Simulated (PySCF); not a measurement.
Gas-phase reaction: 2 Sb(CH3)3 + 6 C = Sb2 + 3 C4H6 (cyclic)

Method: PySCF energies (xtb for GFN2) plus ideal-gas RRHO corrections (1 bar). † marks an energy on the PBE0/def2-TZVP geometry and frequencies; other levels use their own. MP2 and CCSD(T) freeze the core. Open shells (unrestricted): C (multiplicity 3, electronic degeneracy 9); the rest are closed-shell singlets. GFN2 has no spin-polarisation term. Spin-orbit splitting is ignored; it lowers the true energy and changes the entropy of C. Sb: scalar-relativistic def2 core potential, no spin-orbit coupling. MP2 isn't extrapolated to the basis-set limit; its ΔH°(298 K) is -3738.0 kJ in def2-SVP and -3678.1 kJ in def2-TZVPP. CCSD(T) isn't extrapolated to the basis-set limit. The harmonic model lacks anharmonicity and excited electronic states, which grow with temperature; levels with a mode under 35 cm⁻¹ are left out. Soft modes under 120 cm⁻¹ make the harmonic entropy rough for Sb(CH3)3.

| level | ΔE electronic, kJ | ΔH°(298 K), kJ | ΔS°(298 K), J/K | ΔG°(1800 K), kJ |
|---|---|---|---|---|
| BLYP/def2-TZVP† | -3688 | -3609 | -623 | -2352 |
| CCSD(T)/def2-SVP† | -3651 | -3572 | -623 | -2315 |
| GFN2-xTB | -5202 | -5128 | -633 | -3857 |
| HF/def2-TZVP† | -2564 | -2485 | -623 | -1228 |
| MP2/def2-SVP† | -3817 | -3738 | -623 | -2481 |
| PBE/def2-TZVP† | -3936 | -3857 | -623 | -2601 |
| PBE0/def2-TZVP | -3808 | -3729 | -623 | -2472 |
| r2SCAN/def2-TZVP† | -3701 | -3622 | -623 | -2365 |
| LDA/def2-TZVP† | -4435 | -4356 | -623 | -3099 |
| ωB97M-V/def2-TZVP† | -3669 | -3590 | -623 | -2333 |
| ωB97X-V/def2-TZVP† | -3649 | -3570 | -623 | -2313 |
ΔH° is lowest at GFN2-xTB and highest at HF/def2-TZVP†. No reference value is set beside these.
